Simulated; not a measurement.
```yaml
crystal:
  periodic: [false, false, false]
  atoms:
    - {symbol: Ga, position_ang: [-1.213729, -2.689857, -0.443921]}
    - {symbol: Ga, position_ang: [0.404086, 2.793007, 0.233288]}
    - {symbol: Ga, position_ang: [-1.105668, 0.135590, 0.217517]}
    - {symbol: Ga, position_ang: [1.948595, 0.545471, -0.521522]}
    - {symbol: As, position_ang: [-1.803552, 2.416104, 0.702076]}
    - {symbol: As, position_ang: [1.071196, -1.292308, 0.801887]}
    - {symbol: As, position_ang: [0.971678, -3.477887, -0.224831]}
    - {symbol: As, position_ang: [-2.981722, -1.192179, -0.479556]}
    - {symbol: As, position_ang: [2.709107, 2.762058, -0.284938]}
basis:
  gaussian: {orbitals: def2-TZVPD}
magnetization: {spin_polarized: true, initial_magnetization: 1}
hamiltonian: {xc: pbe0, dispersion: d4}
scf: {omitted_lower_state_checks: [starts]}
output: {orbitals: {seedname: orbitals}}
```

```sh
$ dft run in.yaml --threads 4 --pin off --events-out ev --progress --plain --max-ram 6963MiB
```

Problem. Does this run fit into the memory that it is given?

Solution. No. It has 486 basis functions, and the program plans for 12 GiB where 7 GiB are given.

Cost: the PBE0-D4/def2-TZVPD single point behind this (9 atoms in its input) lasted 25 s of wall time on 4 threads of Intel Xeon at 2.5 GHz. The host was shared with other jobs. The program was a development build.
